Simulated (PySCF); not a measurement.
Isomers C4H12O2Si3:

A. `C=C(OC=O)[SiH2]C([SiH3])[SiH3]`
B. `O=C(O)[C@@H]([SiH3])[Si@@H]1C[C@@H]1[SiH3]`
C. `C/C(=C\C=O)[SiH2]O[SiH2][SiH3]`
D. `InChI=1S/C4H12O2Si3/c1-4-9(7,5-2)6-8-3/h1H,8H2,2-3,7H3/t9-/m1/s1`
E. SMILES C/C(=C/C(=O)O)[SiH]([SiH3])[SiH3]

Spectrum 1. $^{1}$H NMR (400 MHz, computed): δ 6.10 (br s, 1H), 4.28 (d, 3H), 4.05 (d, 3H), 3.88 (m, 1H), 1.53 (m, 1H), 0.85 (m, 1H), 0.21 (m, 1H), -0.04 (m, 1H). $^{13}$C{$^{1}$H} NMR (computed): δ 182.8 (C), 13.9 (CH), 1.1 (CH2), -7.7 (CH).

Spectrum 2. $^{1}$H NMR (400 MHz, computed): δ 10.23 (d, 1H), 6.80 (d, 1H), 5.84 (q, 2H), 5.16 (s, 2H), 3.52 (t, 3H), 2.41 (s, 3H). $^{13}$C{$^{1}$H} NMR (computed): δ 193.6 (CH), 175.2 (C), 139.2 (CH), 22.3 (CH3).

Spectrum 3. $^{1}$H NMR (400 MHz, computed): δ 5.31 (m, 1H), 5.16 (m, 1H), 3.84 (s, 3H), 3.28 (s, 3H), 1.94 (s, 1H), 0.27 (m, 3H). $^{13}$C{$^{1}$H} NMR (computed): δ 100.0 (CH), 91.1 (C), 50.4 (CH3), 0.6 (CH3).

Spectrum 4. $^{1}$H NMR (400 MHz, computed): δ 8.06 (s, 1H), 6.07 (br s, 1H), 5.66 (br s, 1H), 4.73 (d, 2H), 3.99 (d, 6H), -0.27 (m, 1H). $^{13}$C{$^{1}$H} NMR (computed): δ 165.9 (CH), 162.8 (C), 123.0 (CH2), -17.4 (CH).

Spectrum 5. $^{1}$H NMR (400 MHz, computed): δ 6.63 (s, 1H), 6.42 (br s, 1H), 4.10 (sept, 1H), 3.42 (d, 6H), 2.59 (s, 3H). $^{13}$C{$^{1}$H} NMR (computed): δ 201.9 (C), 178.2 (C), 128.8 (CH), 31.5 (CH3).

Theory: geometry: GFN2-xTB, GIAO PBE0/pcSseg-1 shieldings, in PySCF (isolated molecule, rapidly exchanging positions averaged, one conformer, relativity neglected).

References, each an isolated molecule treated in the same way: TMS for $^{1}$H (σ = 31.72 ppm), $^{13}$C (σ = 186.93 ppm). Where no couplings were computed, multiplicities follow the n + 1 count of equivalent neighbours, and m marks all less simple cases (inequivalent or close neighbours, rings, F or P nearby). Acid and N–H amide carbonyl carbons lie up to 10 ppm further downfield in solution (hydrogen bonding). Shifts are as computed. Against solution values, carbons near 30 ppm lie about +3 ppm off and those near 130 ppm about +5 ppm. Of 1309 compounds with measured shifts, 239 miss one by over three times the rms of a fit or turn the order of signals round; such compounds aren't used in these exercises. OH and NH positions are gas-phase values without hydrogen bonding to other molecules.

Which spectrum belongs to which compound?

## Answers

1–B, 2–C, 3–D, 4–A, 5–E.

- Spectrum 1 (B): 4 $^{13}$C signals; δC 182.8 is a carboxylic acid carbon; δC 1.1 is a three-membered-ring carbon.
- Spectrum 2 (C): 4 $^{13}$C signals; δC 193.6 is an aldehyde carbonyl carbon; δC 175.2 is a β carbon of a C=C–C=O unit.
- Spectrum 3 (D): 4 $^{13}$C signals; δC 100.0 is a terminal alkyne carbon; δC 91.1 is an alkyne carbon.
- Spectrum 4 (A): 4 $^{13}$C signals; δC 165.9 is an ester carbonyl carbon; δC 162.8 is an alkene carbon bearing oxygen.
- Spectrum 5 (E): 4 $^{13}$C signals; δC 201.9 is a β carbon of a C=C–C=O unit; δC 178.2 is a carboxylic acid carbon.

Time and hardware: 5 timed runs behind this (PBE0/pcSseg-1 NMR shielding; inputs of 21 atoms) took 99 s to 2.1 min of wall time each (median 1.7 min), on one thread of Arm Neoverse N1. The hosts were shared with other jobs.
